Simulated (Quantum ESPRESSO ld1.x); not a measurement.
Results of a calculation; reference values are marked as such.
All-electron atom: the plutonium ion Pu71+ in [Ar] 3d5 (the NIST ground configuration). Code: ld1.x of Quantum ESPRESSO 7.5. Model: Dirac Kohn-Sham, relativistic LDA (MacDonald-Vosko exchange, VWN5 correlation), spin-unpolarised, spherical densities, point nucleus; open shells fill j = l - 1/2 first.

Radial electron density D(r) = 4 pi r^2 rho(r):

```
   r/bohr * D(r) (the largest magnitude, 172, reaches the edge; | marks zero)
0.0009574 |       *
 0.001079 |        *
 0.001217 |          *
 0.001372 |           *
 0.001535 |             *
 0.001731 |               *
 0.001951 |                 *
 0.002182 |                   *
 0.002461 |                      *
 0.002774 |                         *
 0.003103 |                            *
 0.003499 |                               *
 0.003945 |                                  *
 0.004448 |                                     *
 0.004975 |                                       *
 0.005609 |                                          *
 0.006325 |                                            *
 0.007074 |                                             *
 0.007976 |                                              *
 0.008993 |                                              *
  0.01006 |                                             *
  0.01134 |                                            *
  0.01279 |                                          *
  0.01442 |                                         *
  0.01613 |                                        *
  0.01818 |                                       *
   0.0205 |                                        *
  0.02293 |                                          *
  0.02585 |                                             *
  0.02915 |                                                *
   0.0326 |                                                    *
  0.03676 |                                                      *
  0.04145 |                                                      *
  0.04673 |                                                    *
  0.05227 |                                                *
  0.05894 |                                          *
  0.06645 |                                     *
  0.07433 |                                 *
   0.0838 |                                *
  0.09449 |                                 *
   0.1057 |                                   *
   0.1192 |                                    *
   0.1344 |                                  *
   0.1515 |                            *
   0.1694 |                      *
    0.191 |              *
   0.2154 |       *
   0.2409 |   *
   0.2716 | *
   0.3063 |*
   0.3426 *
   0.3862 *
   0.4355 *
    0.491 *
   0.5492 *
```

D(r) has 3 maxima, at r = 0.00850, 0.0395, 0.117 bohr, and minima at 0.0179, 0.0831 bohr, inside which lie 2.10, 11.16 electrons.

Time and hardware: the calculation behind this took 0.76 s on one thread (processor not recorded).
